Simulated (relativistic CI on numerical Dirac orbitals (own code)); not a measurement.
# Electric-dipole lines of Db+

Method of calculation: Dirac-Coulomb-Breit CI, KLI orbitals optimised for each configuration, QED by a radiative potential, valence Slater integrals scaled by 0.85, P86 correlation energy added to each configuration (own radial code, finite nucleus).

Configuration list (outside the closed core [Rn] 5f14): 6d²7s², 6d³7s, 6d⁴, 6d²7s7p, 6d7s²7p, 6d³7p, 6d²7s7d, 6d7s²6f, 6d²7s7f, 6d7s²8s, 6d7s²8p, 6d³7d, 6d²7s8s, 7s²7p², 7s7p³, 7s7p²7d, 7s7p²7f, 6d²7p², 6d7p³, 6d6f7p², 6d7s7p², 6d7p²7d, 7s6f7p², 6d7p²7f. Double excitations out of closed p, d and f shells are left out; levels of such configurations are missing from the list, as are those of other unlisted configurations, and high levels can miss mixing partners. These lack a partner that the ground configuration has and come out too high: 6d7s²8s, 6d7s²8p.

```tsv
λ vac (Å)	Lower	Upper	A (s⁻¹)	E lower (cm⁻¹)	E upper (cm⁻¹)
1589.5	6d²7s² ³F3 [3]	6d²7s7p ³G°4 [168]	3.56e+08	6341.3	69254.4
1597.1	6d²7s² ³F2 [1]	6d²7s7p ³G°3 [135]	3.56e+08	0.0	62612.2
1610.1	6d²7s² ³F4 [7]	6d³7p ⁵D°3 [187]	5.43e+08	10829.4	72936.9
1623.9	6d²7s² ³F3 [3]	6d³7p ⁵F°2 [162]	6.51e+08	6341.3	67919.8
1626.5	6d²7s² ³F3 [3]	6d²7s7p ³D°3 [160]	2.98e+08	6341.3	67822.5
1634.9	6d²7s² ³F4 [7]	6d²7s7p ³G°5 [180]	7.45e+08	10829.4	71993.9
1637.8	6d²7s² ³F2 [1]	6d²7s7p ³F°2 [130]	4.11e+08	0.0	61056.4
1697.2	6d²7s² ³F2 [1]	6d7s²7p ¹P°1 [121]	5.43e+08	0.0	58921.6
1713.6	6d²7s² ³F3 [3]	6d²7s7p ³F°3 [144]	3.49e+08	6341.3	64699.6
1730.0	6d²7s² ³F3 [3]	6d²7s7p ³G°4 [143]	5.70e+08	6341.3	64146.3
1733.4	6d²7s² ³F2 [1]	6d²7s7p ³F°2 [114]	7.73e+08	0.0	57689.9
1768.4	6d³7s ⁵F4 [12]	6d³7p ⁵G°5 [197]	4.37e+08	17585.9	74133.1
1779.7	6d³7s ⁵F3 [9]	6d³7p ⁵F°4 [173]	3.22e+08	14402.6	70591.2
1822.0	6d³7s ⁵F4 [11]	6d²7s7p ³F°4 [178]	3.70e+08	16642.7	71528.7
1853.0	6d²7s² ³F3 [3]	6d²7s7p ³F°3 [127]	3.46e+08	6341.3	60307.1
1853.1	6d²7s² ³F2 [1]	6d²7s7p ³G°3 [100]	4.38e+08	0.0	53963.0
1896.0	6d²7s² ³P2 [4]	6d²7s7p ⁵P°3 [128]	2.45e+08	7704.3	60446.4
1904.6	6d²7s² ³F3 [3]	6d²7s7p ³D°2 [118]	4.60e+08	6341.3	58845.3
1930.0	6d²7s² ³F4 [7]	6d³7p ⁵G°4 [136]	4.66e+08	10829.4	62643.1
1962.2	6d³7s ⁵F4 [11]	6d³7p ⁵G°5 [157]	3.33e+08	16642.7	67605.2
```

Terms are leading LS components. Brackets give the number of a level in order of energy, since labels repeat. The list gives strong lines, with weight on those to low levels, without lines whose two gauges differ by over a factor of 2.5, among the lowest 200 of 2011 levels, so that lines to higher ones, which can be the strongest, are missing, and without lines across small gaps between configurations, and without 10 lines that miss the measured interval by over 3.5 %, start from a term whose rates miss tabulated ones by over 60 %, have gauges far apart or, lacking measured levels, span too small a gap for the errors found; lines with a level outside our table were not tested and can miss by more. Levels whose partners in the same complex of configurations lie outside the list can be far off, and so can their lines. Rates are taken at the computed energies, electric ones in the length gauge.

For a near-neutral ion this model can misplace configurations by up to about 10,000 cm⁻¹ (more where the count of f electrons changes) and terms by 10 to 25 % of their spread. Rates follow the energies as ν³ (E1, M1) or ν⁵ (E2), so they and the lifetimes can be off by large factors. The fine structure of a lone outer electron comes out too small, for d and f at times inverted, and misplaced configurations move strength between like terms.

LS names give the leading component of a level, which can be under half, so a name can repeat, a term be missing and a line seem to break the LS rules.

Run time: the run behind this took 7.7 s on one thread of Intel Xeon Platinum 8259CL (Skylake/Cascade Lake). The host was shared, so the time is rough.
